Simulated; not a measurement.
Trial structure: SiCH4, start arrangement: three ligands on one centre, atom Si1.

```xyz
6

Si    -0.1551     0.0000    -0.4697
C     -0.1551     0.0000     1.4003
H      1.1792     0.0000    -0.9553
H     -0.8223     1.1556    -0.9553
H     -0.8223    -1.1556    -0.9553
H      0.7758     0.0000     1.9353
```
Charge 0, spin multiplicity 1.

**Question.** Where does a relaxation with PBE/def2-TZVP, restricted as run take it?

**Answer.** After 7 energy evaluations the energy has fallen by 8.84 kcal/mol and the network of the start is kept, and the end is three-dimensional, 5 bonds (1 C with 2 neighbours, 1 Si with 4 neighbours). The end point (Cs): first-order saddle, 325i cm⁻¹. The lowest imaginary mode moves mainly H6, H4, H5. The symmetry of the start probably held the run here.
Followed downhill from there, the structure relaxes by a further 74.1 kcal/mol and now the atoms rearrange to a network that is planar, 5 bonds (1 C with 3 neighbours, 1 Si with 3 neighbours), SMILES C=[SiH2]. No longer counted as bonds: Si1–H5 (1.50 → 2.47 Å). Newly counted as bonds: C2–H5 (2.63 → 1.09 Å). The end point (C2v): minimum.

Final geometry:
```xyz
6

Si     0.1537     0.3229    -0.6674
C     -0.1827    -0.5077     0.7924
H      1.5406     0.5850    -1.1371
H     -0.9184     0.8371    -1.5612
H     -1.2023    -0.6960     1.1311
H      0.6095    -0.8819     1.4421
```

At the first point: The multiplicity was held at 1; other spin states were not compared, and one may lie lower. Bonds are judged by distance (1.2 times the sum of covalent radii, 1.32 for bridging hydrogen, 1.5 where pieces are held stiffly; atoms across a flat four-ring of two O, N, S or halogen bridges, and doubly bridged s-block atoms, are not joined).
